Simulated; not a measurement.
`BrB1CN1` + `ClBCl` → `ClB(Cl)B1CN1` + HBr at 600 K and 1 bar (formal exchange of groups at a B–Br bond).

Gas-phase electronic energies from the program, PBE0-D4/def2-TZVP geometries. CCSD(T)/CBS adds triple-zeta CCSD(T) − MP2 to the extrapolated MP2 energy (def2 sets, frozen cores). This one scheme is used for every species. For Br outer-core shells are correlated without core-valence functions, which leaves a few kJ/mol of doubt a bond. Scalar relativity is left out up to krypton. One conformer a species, not always the lowest.

| species | CCSD(T)/CBS energy (Eh) | H − E (kJ/mol) | S (J/(mol·K)) |
| --- | --- | --- | --- |
| `BrB1CN1` | -2692.68185 | 163.4 | 363.9 |
| `ClBCl` | -945.02167 | 68.4 | 308.2 |
| `ClB(Cl)B1CN1` | -1063.75794 | 198.0 | 455.6 |
| HBr | -2573.91920 | 33.5 | 219.1 |

H − E and S are ideal-gas, rigid-rotor, harmonic terms from PBE0-D4/def2-TZVP, for one conformer and one mirror image of each species. 1 Eh = 2625.50 kJ/mol, R = 8.31446 J/(mol·K).

Problem. By hand: ΔE, ΔH, ΔS and ΔG.

Solution. ΔE = (-1063.75794) + (-2573.91920) − (-2692.68185) − (-945.02167) = 0.02638 Eh = 69.3 kJ/mol. Δ(H − E) = 198.0 + 33.5 − 163.4 − 68.4 = -0.3, so ΔH = 69.0 kJ/mol. ΔS = 455.6 + 219.1 − 363.9 − 308.2 = 2.6 J/(mol·K). ΔG = 69.0 − 600 × (2.6)/1000 = 67.4 kJ/mol.

Problem. By hand: the equilibrium constant, and the temperature at which ΔG would vanish if ΔH and ΔS stayed fixed.

Solution. log₁₀ K = −ΔG/(RT ln 10) = -5.9. ΔG = 0 at ΔH/ΔS = 26538 K, far beyond where these terms or the molecules hold.

The number of gas molecules stays the same, so ΔS is small and ΔH decides. A doubt of 5 kJ/mol in ΔE shifts log₁₀ K by 0.4 here. Other conformers and mirror images would add mixing entropy, several J/(mol·K) or more a flexible species. Modes under 60 cm⁻¹, often nearly free rotors, make the harmonic entropy too high. These are equilibria of isolated gas molecules and say nothing of rates. Largest T1 diagnostic: 0.014 (customary marks: 0.02 for closed shells, 0.045 for open ones).

Wall-clock times of runs on species here (2 to 9 atoms): PBE0-D4/def2-TZVP relaxation (4 runs), 2.5 to 34 s each; PBE0-D4/def2-TZVP vibrational analysis (4 runs), 3.5 s to 2.6 min each. They ran on 2 to 4 threads of AMD EPYC 7R13 or Arm Neoverse V2 (where recorded). Some hosts were shared, so the times are rough. The program was a development build.
